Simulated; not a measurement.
`C[O][Y]([CH3])[OH]` and `[CH3][Y]([OH])[F]` differ in one atom or group.

PBE0-D4/def2-TZVP geometries, multiplicity 1. Each molecule was computed in one conformer, which needn't be the lowest.

Elements past krypton have def2 core potentials.

```
                                      property  `C[O][Y]([CH3])[OH]`
             LUMO energy (PBE/def2-TZVPP) / eV                 -2.26
            HOMO energy (PBE0/def2-TZVPP) / eV                 -6.21
           HOMO–LUMO gap (PBE/def2-TZVPP) / eV                  2.71
           HOMO energy (B3LYP/def2-TZVPP) / eV                 -5.99
            LUMO energy (PBE0/def2-TZVPP) / eV                 -1.51
zero-point energy (PBE0-D4/def2-TZVP) / kJ/mol                 226.7
```

Task: What does the change do to each property? (An estimate is asked.)

Result: the program gave:
| property | `[CH3][Y]([OH])[F]` | shift |
| --- | --- | --- |
| LUMO energy (PBE/def2-TZVPP) / eV | -2.56 | -0.30 |
| HOMO energy (PBE0/def2-TZVPP) / eV | -6.58 | -0.37 |
| HOMO–LUMO gap (PBE/def2-TZVPP) / eV | 2.77 | 0.06 |
| HOMO energy (B3LYP/def2-TZVPP) / eV | -6.36 | -0.37 |
| LUMO energy (PBE0/def2-TZVPP) / eV | -1.81 | -0.30 |
| zero-point energy (PBE0-D4/def2-TZVP) / kJ/mol | 123.7 | -103.0 |

With PBE0 the HOMO falls by 0.37 eV and the LUMO falls by 0.30 eV, so the gap widens by about 0.07 eV. PBE moves the HOMO by -0.36 eV and ωB97M-V by -0.35 eV. The zero-point energy changes by -103.0 kJ/mol with -12 modes.

B3LYP here is the variant with VWN-RPA as its local correlation; programs differ in this.

Wall-clock times of runs on species here (8 to 12 atoms): PBE0-D4/def2-TZVPP single point (2 runs), 2.3 to 2.8 s each; B97M-V/def2-TZVPP single point (2 runs), 7 to 9.5 s each; wB97M-V/def2-TZVPP single point (2 runs), 9 to 14 s each; PBE0-D4/def2-TZVP relaxation (2 runs), 29 to 88 s each; PBE0-D4/def2-TZVP vibrational analysis (2 runs), 89 s to 2.1 min each. They ran on 2 to 4 threads of Intel Xeon Platinum 8581C (where recorded). Some hosts were shared, so the times are rough. The program was a development build.
